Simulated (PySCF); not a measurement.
Members of one series of related molecules.

All values: wB97X-D/def2-SVPD (PySCF) at PBE0-D3(BJ)/def2-SVP geometries, gas phase, one conformer each. Core orbitals are frozen in the response; Δα² is half the sum of the squared differences of the principal polarisabilities. Atoms past krypton carry effective core potentials. Dipoles and anisotropies that the point group forbids are given as zero.

Problem. Rank by mean static polarisability, highest first.
A. `C#C[Si](C#C)(C#C)C#C`
B. `I[Si](I)(I)I`
C. `[SiH3][Si]([SiH3])([SiH3])[SiH3]`
D. `C(=N[Si](N=C=O)(N=C=O)N=C=O)=O`
E. `N[Si](N)(N)N`
F. `C[Si](C)(C)C`

Solution. B (25.19 Å³), C (22.84 Å³), A (16.36 Å³), D (15.72 Å³), F (11.33 Å³), E (8.74 Å³).

Problem. Rank by polarisability anisotropy Δα, lowest first.
A. SiMe4, `C[Si](C)(C)C`
B. Si(eta1-allyl)4, `C=CC[Si](CC=C)(CC=C)CC=C`
C. Si(NH2)4, `N[Si](N)(N)N`

Solution. A (0.00 Å³), C (0.65 Å³), B (3.85 Å³).

All values together:

```
                          SMILES                            change   formula  μ (D)  HOMO (eV)  LUMO (eV)  α (Å³)  Δα (Å³)  electrons  α per electron (Å³)  ΔSCF removal energy (eV)
                    C[Si](C)(C)C                            parent   C4H12Si   0.00     -10.21       2.11   11.33     0.00         50                0.227                         –
[SiH3][Si]([SiH3])([SiH3])[SiH3]     ligand (all four): Me to SiH3    Si5H12   0.04      -9.74       1.36   22.84     0.10         82                0.279                         –
                    N[Si](N)(N)N      ligand (all four): Me to NH2    H8N4Si   0.00      -8.77       1.96    8.74     0.65         50                0.175                         –
    O=C=N[Si](N=C=O)(N=C=O)N=C=O      ligand (all four): Me to NCO  C4N4O4Si   0.00     -11.08       1.14   15.72     0.65         98                0.160                         –
        C=CC[Si](CC=C)(CC=C)CC=C  ligand (all four): Me to s-allyl  C12H20Si   0.37      -8.58       1.72   25.73     3.85        106                0.243                         –
            C#C[Si](C#C)(C#C)C#C      ligand (all four): Me to CCH    C8H4Si   0.00     -10.05       0.98   16.36     0.00         66                0.248                         –
                    I[Si](I)(I)I        ligand (all four): Me to I      SiI4   0.00      -9.43      -1.20   25.19     0.00        226                0.111                      9.55
```

Conformers: `C=CC[Si](CC=C)(CC=C)CC=C`.

A dash marks a removal energy that wasn't run or isn't settled.

Problem. Give the shifts from the parent, `C[Si](C)(C)C`.

Solution. 
```tsv
SMILES	change in μ (D)	change in HOMO (eV)	change in LUMO (eV)	change in mean α (Å³)
[SiH3][Si]([SiH3])([SiH3])[SiH3]	+0.04	+0.47	-0.75	+11.51
N[Si](N)(N)N	0.00	+1.44	-0.15	-2.59
O=C=N[Si](N=C=O)(N=C=O)N=C=O	0.00	-0.87	-0.97	+4.39
C=CC[Si](CC=C)(CC=C)CC=C	+0.37	+1.63	-0.39	+14.40
C#C[Si](C#C)(C#C)C#C	0.00	+0.16	-1.13	+5.03
I[Si](I)(I)I	0.00	+0.78	-3.31	+13.86
```

Problem. How closely does the mean polarisability follow the number of electrons in this set?

Solution. The correlation coefficient is 0.70; α per electron runs from 0.111 to 0.279 Å³.

Run times: 7 timed runs behind this (TDDFT wB97X-D/def2-SVPD; inputs of 5 to 33 atoms) took 54 s to 3.3 min of wall time each (median 1.9 min), on 1 to 2 threads of various AMD EPYC, Arm Neoverse and Intel Xeon processors. The hosts were shared, so the times are rough.
